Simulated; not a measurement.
Reactions of `[F][Al]([F])[S][AlH2]`.

Computed with an electronic-structure code on PBE0-D4/def2-TZVP structures; ΔE is electronic, products minus reactants. CBS: MP2 limit from def2 TZ/QZ plus the TZ coupled-cluster correction, frozen cores. This one scheme is used for every species. Functionals use def2-TZVPP. One conformer a species, not always the lowest. Close contacts that the SMILES don't draw, and that count in the energies: Al···F 1.99 Å in `[F][Al]([F])[S][AlH2]`; Cl···Al 2.60 Å in `O[B]([AlH2])CCl`; H···Al 2.01 Å in `[AlH2][S][AlH][SiH3]`.

| reaction | CCSD(T)/CBS(def2) (kcal/mol) |
| --- | --- |
| `[F][Al]([F])[S][AlH2]` + `OBCCl` → `O[B]([AlH2])CCl` + `[F][Al]([F])[SH]` | ? |
| `[F][Al]([F])[S][AlH2]` + `N=C=O` → `O=C=[N][Al]([F])[F]` + `[AlH2][SH]` | 0.4 |
| `[F][Al]([F])[S][AlH2]` + `B[SiH2]C` → `C[SiH2][Al]([F])[F]` + `B[S][AlH2]` | 5.0 |
| `[F][Al]([F])[S][AlH2]` + `NCS` → `NC[S][AlH2]` + `[F][Al]([F])[SH]` | 7.6 |
| `[F][Al]([F])[S][AlH2]` + `[SiH3][AlH][SH]` → `[AlH2][S][AlH][SiH3]` + `[F][Al]([F])[SH]` | 4.4 |
| `[F][Al]([F])[S][AlH2]` + NH₃ → `[NH2][Al]([F])[F]` + `[AlH2][SH]` | 10.9 |
| `[F][Al]([F])[S][AlH2]` + CH₃NH₂ → `C[NH][AlH2]` + `[F][Al]([F])[SH]` | 12.1 |
| `[F][Al]([F])[S][AlH2]` + `[CH2]1[NH][AlH]1` → `[AlH2][N]1[CH2][AlH]1` + `[F][Al]([F])[SH]` | ? |

(1) Fill in the missing values. (Best estimate.)

Largest T1 diagnostic: 0.018, for `N=C=O`.

Results:

(1) The calculation gave: `[F][Al]([F])[S][AlH2]` + `OBCCl` → `O[B]([AlH2])CCl` + `[F][Al]([F])[SH]`: +43.1 kcal/mol; `[F][Al]([F])[S][AlH2]` + `[CH2]1[NH][AlH]1` → `[AlH2][N]1[CH2][AlH]1` + `[F][Al]([F])[SH]`: +9.8 kcal/mol.

Wall times of runs on species here (4 to 10 atoms): PBE0-D4/def2-TZVPP single point (20 runs), 0.46 to 8.5 s each; PBE0-D4/def2-TZVP vibrational analysis (18 runs), 7.5 s to 4.4 min each. They ran on 2 to 4 threads of various AMD EPYC, Arm Neoverse and Intel Xeon processors (where recorded). Some hosts were shared, so the times are rough. The program was a development build.
